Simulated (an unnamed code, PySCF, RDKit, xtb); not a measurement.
Noncovalent pair: H2O (SMILES O) (first 3 atoms) with CHF3 (SMILES FC(F)F); geometry from B3LYP-D3(BJ)/def2-TZVP, rigid monomers moved along the line of their centres of mass till O1···H8 is 2.51 Å.
(charge 0, multiplicity 1):
```json
[
 {"atom": "O", "x (Å)": "0.2083", "y (Å)": "-0.0571", "z (Å)": "0.0333"},
 {"atom": "H", "x (Å)": "0.3308", "y (Å)": "0.7735", "z (Å)": "-0.4386"},
 {"atom": "H", "x (Å)": "0.6940", "y (Å)": "-0.7178", "z (Å)": "-0.4716"},
 {"atom": "F", "x (Å)": "0.6197", "y (Å)": "1.1388", "z (Å)": "3.9952"},
 {"atom": "C", "x (Å)": "0.2282", "y (Å)": "-0.0916", "z (Å)": "3.6177"},
 {"atom": "F", "x (Å)": "-0.8950", "y (Å)": "-0.3952", "z (Å)": "4.2896"},
 {"atom": "F", "x (Å)": "1.1835", "y (Å)": "-0.9631", "z (Å)": "3.9879"},
 {"atom": "H", "x (Å)": "0.0680", "y (Å)": "-0.1304", "z (Å)": "2.5411"}
]
```

Interaction energies are E(AB) − E(A) − E(B) at the monomers' geometry in the complex; basis-set methods are counterpoise corrected. RDKit's UFF carries no charges.

Run with the unnamed code; PySCF for the dispersion terms; RDKit for the force fields; xtb for the GFN methods.

Q: One of these levels gives 0.4 kJ/mol for the interaction energy. Name it.
(A) UFF
(B) HF/aug-cc-pVDZ
(C) PBE0-D4/def2-TZVPPD
(D) GFN1-xTB

A: A, UFF. The others give -15.5 (GFN1-xTB), -12.4 (HF/aug-cc-pVDZ), -13.8 (PBE0-D4/def2-TZVPPD)
